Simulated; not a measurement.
The structure below was handed to an optimiser as a first guess. Ge3Se, start arrangement: zigzag chain, atoms in the order Se-Ge-Ge-Ge.

```xyz
4

Se    -0.5883     0.0000    -3.0708
Ge     0.5883     0.0000    -1.0236
Ge    -0.5883     0.0000     1.0236
Ge     0.5883     0.0000     3.0708
```
Charge 0, spin multiplicity 1.

Question: Does this structure survive relaxation with PBE0-D3(BJ)/def2-TZVP, restricted as run, and what comes out?

Answer: After 22 energy evaluations the energy has fallen by 58.4 kcal/mol and the atoms rearrange to a network that is planar, 5 bonds (1 Ge with 2 neighbours, 2 Ge with 3 neighbours, 1 Se with 2 neighbours), SMILES [Ge]1=[Ge]2[Se][Ge]=12. Against the start: Newly counted as bonds: Se1–Ge4 (6.25 → 2.38 Å), Ge2–Ge4 (4.09 → 2.55 Å). The end point (C2v): not tested (no Hessian).

Final geometry:
```xyz
4

Se     1.0921    -0.0008    -1.6937
Ge    -1.0657     0.0008    -0.7007
Ge    -1.1044    -0.0008     1.7129
Ge     1.0780     0.0008     0.6815
```

The multiplicity was held at 1; other spin states were not compared, and one may lie lower. Bonds are judged by distance (1.2 times the sum of covalent radii, 1.32 for bridging hydrogen, 1.5 where pieces are held stiffly; atoms across a flat four-ring of two O, N, S or halogen bridges, and doubly bridged s-block atoms, are not joined).
